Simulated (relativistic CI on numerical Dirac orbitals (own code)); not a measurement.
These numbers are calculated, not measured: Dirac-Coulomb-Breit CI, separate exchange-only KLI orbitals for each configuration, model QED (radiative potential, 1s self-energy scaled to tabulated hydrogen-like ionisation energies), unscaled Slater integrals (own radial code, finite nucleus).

Configuration list (outside the closed core [Ar] 3d10): 4s2.4p6.4d, 4s2.4p6.4f, 4s2.4p5.4d2, 4s2.4p5.4d.4f, 4s.4p6.4d2, 4s.4p6.4d.4f, 4s2.4p6.5s, 4s2.4p6.5p, 4s2.4p6.5d, 4s2.4p5.4d.5s, 4s2.4p6.5f, 4p6.4d2.4f, 4s2.4p6.5g, 4s2.4p5.4d.5p, 4s.4p6.4f.5s, 4s2.4p5.4d.5d, 4s2.4p6.6s, 4p6.4d3, 4p5.4d4, 4p5.4d3.4f, 4p6.4d.4f2, 4p6.4f3, 4p5.4d2.4f2, 4p5.4d.4f3, 4p6.4f2.5s, 4s.4p6.4f2, 4s.4p5.4f3, 4s.4p6.4f.5p, 4s.4p5.4f2.5p, 4p6.4f2.5p. Double excitations out of closed p, d and f shells are left out; levels of such configurations are missing from the list, as are those of other unlisted configurations, and high levels can miss mixing partners. These lack a partner that the ground configuration has and come out too high: 4s2.4p5.4d.5s, 4s2.4p5.4d.5p, 4s2.4p5.4d.5d, 4s2.4p6.5d, 4s2.4p6.5f.

At this charge energies of transitions that change n are usually good to better than 1 %, and those within a shell (Δn = 0) to a few per cent.

Outline of the computed level scheme of Hs LXXII. Lowest level of each configuration: 4s2.4p6.4d 2D_3/2 at 0.000 eV; 4s2.4p5.4d2 4D°_3/2 at 283.981 eV; 4s2.4p6.4f 2F°_5/2 at 501.557 eV; 4s2.4p5.4d.4f 4G_5/2 at 742.658 eV.

Some strong electric-dipole decays among the lowest 45 levels: 4s2.4p6.4f 2F°_5/2 → 4s2.4p6.4d 2D_3/2 (7.2e+12 s⁻¹); 4s2.4p5.4d2 2D°_5/2 → 4s2.4p6.4d 2D_5/2 (6.2e+12 s⁻¹); 4s2.4p5.4d2 2P°_1/2 → 4s2.4p6.4d 2D_3/2 (5.3e+12 s⁻¹); 4s2.4p5.4d2 2P°_3/2 → 4s2.4p6.4d 2D_5/2 (4.6e+12 s⁻¹); 4s2.4p5.4d2 2D°_3/2 → 4s2.4p6.4d 2D_3/2 (4.5e+12 s⁻¹); 4s2.4p5.4d.4f 2H_9/2 → 4s2.4p5.4d2 2G°_7/2 (3.2e+12 s⁻¹); 4s2.4p5.4d2 2F°_7/2 → 4s2.4p6.4d 2D_5/2 (2.9e+12 s⁻¹); 4s2.4p5.4d.4f 4G_7/2 → 4s2.4p5.4d2 4F°_5/2 (2.5e+12 s⁻¹).

LS names give the leading component of a level, which can be under half, so a name can repeat, a term be missing and a line seem to break the LS rules.

Cost: the run behind this took 15 s of wall time on one thread of Arm Neoverse V1. The host was shared with other jobs.
